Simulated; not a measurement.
Values are calculated unless marked as measured or tabulated.
K2+, configuration [He] 2s2 2p4 3s2 3p5 3d2 (not the ground configuration). Level of theory: scalar-relativistic Kohn-Sham, LDA (Slater exchange, VWN5 correlation), spin-polarised, spherical densities, point nucleus; open shells are filled with parallel spins first (a radial shooting solver on a logarithmic mesh with Libxc functionals).

Local quantities along the radius. ELF = 1/(1 + alpha^2) is the electron localisation function; alpha = (tau - tau_W)/tau_unif compares the Pauli kinetic energy density with that of the uniform gas (summed over spins). tau is taken from the large components.

```
   r/bohr * ELF (the largest magnitude, 1, reaches the edge; | marks zero)
  0.00265 |                                                      *
 0.003451 |                                                      *
 0.004458 |                                                      *
 0.005805 |                                                      *
 0.007559 |                                                      *
 0.009764 |                                                      *
  0.01271 |                                                      *
  0.01642 |                                                      *
  0.02139 |                                                      *
  0.02785 |                                                      *
  0.03597 |                                                      *
  0.04684 |                                                      *
  0.06099 |                                                    *
  0.07879 |                                            *
   0.1026 |                       *
   0.1336 |            *
   0.1726 |                  *
   0.2247 |                                    *
   0.2903 |                                            *
   0.3779 |                                        *
   0.4921 |             *
   0.6357 |      *
   0.8278 |                              *
    1.078 |                                            *
    1.392 |                                          *
    1.813 |                            *
    2.361 |        *
     3.05 |*
    3.971 *
    5.129 *
```

On this mesh the ELF has minima near r = 0.13, 0.56 bohr, which separate the shells, and maxima near 0.29 (0.82), 1.2 (0.81).

Time and hardware: the run behind this took 0.18 s on one thread (processor not recorded).
